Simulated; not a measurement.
Coulomb parameter of the 6d shell of neutral hassium in the model configuration [Rn] 5f14 6d6.5 7s1.5, as a second difference U = [E(n + 0.5) + E(n - 0.5) - 2 E(n)] / (0.5)^2 with all orbitals relaxed. "Bare": the charge of the atom changes with n. "Screened": the 7s shell takes up the change at fixed total charge, which measures U(6d,6d) + U(7s,7s) - 2 U(6d,7s). Calculated with a radial shooting solver on a logarithmic mesh with Libxc functionals: scalar-relativistic Kohn-Sham, PBE, spin-unpolarised, spherical densities, finite nucleus; Fermi nuclear charge, rms radius 5.97 fm (estimated from 0.836 A^(1/3) + 0.57 fm).

case                   configuration  E - E(n) (eV)
start          [Rn] 5f14 6d6.5 7s1.5          0.000
bare +0.5        [Rn] 5f14 6d7 7s1.5         -1.431
bare -0.5        [Rn] 5f14 6d6 7s1.5          3.423
screened +0.5      [Rn] 5f14 6d7 7s1          1.383
screened -0.5      [Rn] 5f14 6d6 7s2         -1.303

U(bare) = 7.968 eV, U(screened by 7s) = 0.319 eV, against the Slater integral F0(6d,6d) = 11.722 eV with frozen orbitals. The step up makes a negative ion, whose loosely bound charge lowers the bare value.

Run times: 5 timed runs behind this took 0.25 s of wall time each, on one thread (processor not recorded).
